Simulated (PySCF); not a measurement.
**The 28-electron isoelectronic series, spin-free X2C**

All values are computed (PySCF 2.14, energy differences of UHF-based or UKS calculations, no spin-orbit coupling). Each ion has its own even-tempered basis scaled to its charge (18s13p7d4f3g for the first); frozen: [Ne]. Ionisation energies in eV.

```tsv
ion	configuration	UHF	LDA	PBE	PBE0	r2SCAN	MP2 (outer shells)	NIST (with spin-orbit, Breit and QED)
Re⁴⁷⁺	[Ar] 3d10 (1S)	4242.4	4239.6	4238.8	4240.3	4240.9	4244.1	4214 ± 4
Os⁴⁸⁺	[Ar] 3d10 (1S)	4407.2	4404.3	4403.5	4405.0	4405.6	4408.9	4374 ± 4 (t)
Ir⁴⁹⁺	[Ar] 3d10 (1S)	4575.2	4572.1	4571.3	4572.9	4573.5	4576.8	4540 ± 4 (t)
Pt⁵⁰⁺	[Ar] 3d10 (1S)	4746.3	4743.0	4742.3	4743.9	4744.5	4747.9	4715 ± 4
Au⁵¹⁺	[Ar] 3d10 (1S)	4920.5	4917.2	4916.4	4918.1	4918.7	4922.2	4888 ± 4
Hg⁵²⁺	[Ar] 3d10 (1S)	5097.9	5094.4	5093.7	5095.3	5096.0	5099.5	5055 ± 4 (t)
Tl⁵³⁺	[Ar] 3d10 (1S)	5278.5	5274.9	5274.1	5275.8	5276.5	5280.1	5234 ± 5 (t)
Pb⁵⁴⁺	[Ar] 3d10 (1S)	5462.1	5458.4	5457.7	5459.4	5460.1	5463.8	5414 ± 5 (t)
Bi⁵⁵⁺	[Ar] 3d10 (1S)	5649.1	5645.2	5644.5	5646.3	5647.0	5650.7	5599 ± 5 (t)
Po⁵⁶⁺	[Ar] 3d10 (1S)	5839.1	5835.1	5834.4	5836.2	5836.9	5840.7	5785 ± 5 (t)
```

Each ion has its own basis, so a series isn't perfectly smooth.

NIST values marked (s) are semi-empirical, (t) theoretical. Open shells are high-spin determinants of the terms that Hund's rules give.

Spin-orbit coupling of the open shells is absent from the calculated values and included in NIST's; it grows fast with Z.
